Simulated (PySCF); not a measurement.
## Ionisation energy of Fm⁸⁶⁺ by level of theory

Fm⁸⁶⁺ [Ne] 3s2 3p2 [3p1/2^2, M_J = 0] → Fm⁸⁷⁺ [Ne] 3s2 3p1 [3p1/2^1, M_J = 1/2], as a difference of total energies. Calculation: PySCF 2.14, in an even-tempered Gaussian basis (17 s from 38 bohr⁻², ratio 2.4; 15 p from 50 bohr⁻², ratio 2.4; 4 d from 160 bohr⁻², ratio 2.6; 4 f from 240 bohr⁻², ratio 2.6); the two-component X2C-1e Hamiltonian. Correlated levels: 1s2 frozen; the 50 highest virtual spinors dropped. "Screened" scales the spin-orbit matrix elements by Boettger's factors to mimic the two-electron term; Breit and QED terms are absent.

| method | ionisation energy (eV) |
| --- | --- |
| GHF (spin-free) | 13022.2 |
| GMP2 (spin-free) | 13023.3 |
| GHF (screened spin-orbit) | 14205.1 |
| GMP2 (screened spin-orbit) | 14206.9 |

Breit and QED terms and the two-electron picture change are absent.

The spin-free rows relax to the high-spin LS determinant and lack the spin-orbit shift.

The labels give the starting determinants; with spin-orbit coupling the two ends relaxed to ⟨J²⟩ = 0.00, ⟨L²⟩ = 1.40, ⟨S²⟩ = 1.40 and ⟨J²⟩ = 0.75, ⟨L²⟩ = 2.11, ⟨S²⟩ = 0.86.

For comparison: 14180 ± 240 eV (theoretical estimate listed by NIST; NIST Atomic Spectra Database, ionization energies).
